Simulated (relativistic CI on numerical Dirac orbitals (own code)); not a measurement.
Pu⁶⁶⁺: sensitivity of the levels to the model

Base calculation: Dirac-Coulomb-Breit CI, orbitals from a KLI potential per configuration, QED by a radiative potential, unscaled Slater integrals.

Configuration list (outside the closed core [Ne]): 3s²3p⁶3d¹⁰, 3s²3p⁶3d⁹4s, 3s²3p⁶3d⁹4p, 3s²3p⁶3d⁹4d, 3s²3p⁵3d¹⁰4s, 3s²3p⁶3d⁹4f, 3s²3p⁵3d¹⁰4p, 3s²3p⁶3d⁸4s², 3s²3p⁶3d⁸4s4p, 3s²3p⁵3d¹⁰4d, 3s²3p⁶3d⁹5s, 3s3p⁶3d¹⁰4s, 3s²3p⁵3d¹⁰4f, 3s²3p⁶3d⁸4s4d, 3s²3p⁶3d⁸4p², 3s²3p⁵3d⁹4s², 3s²3p⁶3d⁹5p, 3s²3p⁶3d⁸4p4d, 3s²3p⁶3d⁹5d, 3s3p⁶3d¹⁰4p, 3s²3p⁵3d⁹4s4p, 3s²3p⁶3d⁹5f, 3s²3p⁶3d⁹5g, 3s²3p⁶3d⁸4d², 3s²3p⁵3d⁹4s4d, 3s²3p⁵3d⁹4p², 3s3p⁶3d¹⁰4d, 3s²3p⁴3d¹⁰4s², 3s3p⁶3d⁹4s², 3s²3p⁵3d¹⁰5s, 3s²3p⁶3d⁹6s, 3s3p⁶3d¹⁰4f, 3s²3p⁵3d⁹4p4d, 3s²3p⁶3d⁹6p, 3s²3p⁵3d¹⁰5p, 3s²3p⁶3d⁹6d. Levels of other configurations are missing.

The lowest level and the first level of each name with at least 55 % of one term (blank where a level has no safe partner in the second run):

```
            Level  Base (eV)  Shift (eV)
   3s²3p⁶3d¹⁰ ¹S0       0.00        0.00
  3s²3p⁶3d⁹4s ³D3    2823.21     +544.77
  3s²3p⁶3d⁹4s ¹D2    2826.02            
  3s²3p⁶3d⁹4s ³D1    3032.68     +335.30
  3s²3p⁶3d⁹4s ³D2    3034.28            
 3s²3p⁶3d⁹4p ³F°2    3182.65     +302.44
 3s²3p⁶3d⁹4p ³F°4    3341.66     +143.43
 3s²3p⁶3d⁹4p ¹P°1    3345.67     +147.32
 3s²3p⁶3d⁹4p ³D°3    3349.01            
 3s²3p⁶3d⁹4p ³P°0    3547.02      -67.09
3s²3p⁵3d¹⁰4s ³P°2    3572.24     +293.26
3s²3p⁵3d¹⁰4s ¹P°1    3576.36            
  3s²3p⁶3d⁹4d ¹P1    3627.21      +55.65
  3s²3p⁶3d⁹4d ³G5    3629.60      +52.54
```

At this charge energies of transitions that change n are usually good to better than 1 %, and those within a shell (Δn = 0) to a few per cent.

Question: One thing was changed in a second run, which moved the levels as shown. Which?
A. non-relativistic limit
B. one mean potential for all configurations
C. configuration mixing switched off
D. QED terms removed
E. Breit term removed

Answer: A. Non-relativistic limit. Without relativity the fine structure collapses and s electrons lose their extra binding.

LS names give the leading component of a level, which can be under half, so a name can repeat, a term be missing and a line seem to break the LS rules.

Run times: of two timed runs behind this, the shorter took 2.2 s of wall time and the longer 6.6 s, on one thread (processor not recorded).
